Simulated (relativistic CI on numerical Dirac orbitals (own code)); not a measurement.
**No⁸⁶⁺: q coefficients and field-shift factors**

Computed by Dirac-Coulomb-Breit CI, KLI orbitals optimised for each configuration, derivatives by finite differences, unscaled Slater integrals, QED left out (own radial code, finite nucleus).

CI space (outside the closed core [Ne]): 3s²3p⁴, 3s²3p³3d, 3s3p⁵, 3s²3p²3d², 3p⁶, 3s3p⁴3d, 3p⁴3d², 3s3p³3d². Levels of other configurations are missing.

With x = (α/α₀)² − 1 an excitation energy changes as ω = ω₀ + qx; K = 2q/ω₀ is the relative enhancement. Terms are leading LS components, so labels can repeat. The field-shift factor is F = δν/δ⟨r²⟩ for the transition from the lowest level.

Lowest level 3s²3p⁴ ³P2.

```tsv
Level	ω₀ (cm⁻¹)	q (cm⁻¹)	K	F (GHz/fm²)
3s²3p⁴ ¹S0	246431	26320	0.214	27.3
3s²3p³3d ³D°2	2921314	316400	0.217	304
3s²3p³3d ³F°3	3030819	309600	0.204	319
3s²3p³3d ³D°1	3036695	330800	0.218	273
3s²3p³3d ³P°0	3037957	345000	0.227	299
3s²3p³3d ³F°4	5791838	3.267e+06	1.13	715
3s²3p³3d ³D°2	5909857	3.307e+06	1.12	613
3s²3p²3d² ³F2	5953369	659000	0.221	571
3s²3p³3d ³D°3	6121407	3.307e+06	1.08	675
3s²3p³3d ³D°1	6269840	3.33e+06	1.06	685
3s²3p²3d² ³P0	6281976	706000	0.225	581
3s²3p²3d² ³F3	8900982	3.637e+06	0.817	932
3s²3p²3d² ³P2	9036226	3.639e+06	0.806	937
3s²3p²3d² ¹G4	9079299	3.61e+06	0.795	948
3s²3p²3d² ³P1	9113774	3.67e+06	0.805	937
3s²3p²3d² ³F4	11950807	6.609e+06	1.11	1300
3s²3p²3d² ³P2	12078883	6.633e+06	1.1	1300
3s²3p²3d² ³P0	12397777	6.654e+06	1.07	1300
3s²3p⁴ ³P1	14164265	2.211e+07	3.12	-20500
3s²3p⁴ ¹D2	14266069	2.208e+07	3.1	-20600
3s3p⁵ ³P°2	16784336	2.292e+07	2.73	-102000
3s²3p³3d ⁵D°1	16870960	2.25e+07	2.67	-39300
3s²3p³3d ³F°2	16951789	2.242e+07	2.64	-26200
```

At this charge energies of transitions that change n are usually good to better than 1 %, and those within a shell (Δn = 0) to a few per cent.
